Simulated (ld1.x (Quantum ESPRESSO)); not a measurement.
Pseudopotential generation for arsenic: PAW, PBEsol, fully relativistic.

```
Element                 : As
Generator               : ld1.x (Quantum ESPRESSO) 7.5
Type                    : PAW
Functional              : PBEsol
Relativity              : fully relativistic
Frozen core             : [Ar] 3d10
Valence charge          : 5
Reference configuration : 4s2 4p2 (charge +1)
Partial waves           : 4s (bound): rcut 1.60, rcutus 1.90 bohr; 4s channel at -0.1 Ry: rcut 1.60, rcutus 1.90 bohr; 4p (bound): rcut 2.15, rcutus 2.35 bohr; 4p channel at -0.05 Ry: rcut 2.15, rcutus 2.35 bohr; 4d channel at -0.05 Ry: rc 2.10 bohr
Local potential         : the d channel
Core correction         : a·sin(br)/r model core, default radius (ld1.x builds one for every PAW set, though the input has nlcc=.false.)
Augmentation charge     : PSQ, inside the norm-conserving radii
```

Open shells are filled in proportion to 2j + 1 (rel_dist='average').

(1) Tests: 4s2 4p3; 4s2 4p1; 4s2 4p0; 4s1 4p4; 4s1 4p0; 4s2 4p2.5; 4s0 4p5. Which has the largest error in its energy relative to the reference configuration, and how large is it?

The ghost test of this file was not conclusive.

## Answers

(1) 4s1 4p0, with -442 meV (all-electron minus pseudo) on +96.30 eV.

Time and hardware: the run behind this took 12 s (wall time) on one thread (processor not recorded).
